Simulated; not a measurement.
Results of a calculation; reference values are marked as such.
Te4+, configuration [Kr] 4d10 5s2 (the NIST ground configuration). Code: a radial shooting solver on a logarithmic mesh with Libxc functionals. Model: scalar-relativistic Kohn-Sham, r2SCAN, spin-polarised, spherical densities, finite nucleus; meta-GGA in the generalised Kohn-Sham scheme; Fermi nuclear charge, rms radius 4.7423 fm.

Normalised radial functions P(r) = r R(r), r in bohr:

r              4s       5s
0.001479   0.0853   0.0344
0.001956   0.1075   0.0434
0.002589   0.1344   0.0543
0.003425   0.1660   0.0670
0.004532   0.2016   0.0814
0.005996   0.2392   0.0965
0.007934   0.2747   0.1109
0.0105     0.3010   0.1214
0.01389    0.3067   0.1237
0.01838    0.2768   0.1115
0.02432    0.1946   0.0783
0.03217    0.0491   0.0194
0.04257   -0.1521  -0.0619
0.05632   -0.3646  -0.1475
0.07452   -0.4966  -0.1999
0.09861   -0.4300  -0.1710
0.1305    -0.0979  -0.0343
0.1726     0.3992   0.1666
0.2284     0.7446   0.2971
0.3022     0.5768   0.2061
0.4031    -0.1753  -0.1201
0.5333    -1.0112  -0.4204
0.7057    -1.3499  -0.3839
0.9337    -1.0520   0.0541
1.235     -0.5252   0.5925
1.635     -0.1644   0.8626
2.163     -0.0302   0.7349
2.862     -0.0030   0.3925
3.786     -0.0001   0.1235
5.01      0.0000   0.0204
6.628     0.0000   0.0015

4s: eigenvalue -211.83 eV, 3 radial nodes at r = 0.0347, 0.138, 0.381 bohr, <r> = 0.765 bohr, 90 % of the charge inside 1.10 bohr. 5s: eigenvalue -53.325 eV, 4 radial nodes at r = 0.0346, 0.137, 0.367, 0.908 bohr, <r> = 1.87 bohr, 90 % of the charge inside 2.67 bohr.

Timing: the calculation behind this took 0.21 s (wall time) on one thread (processor not recorded).
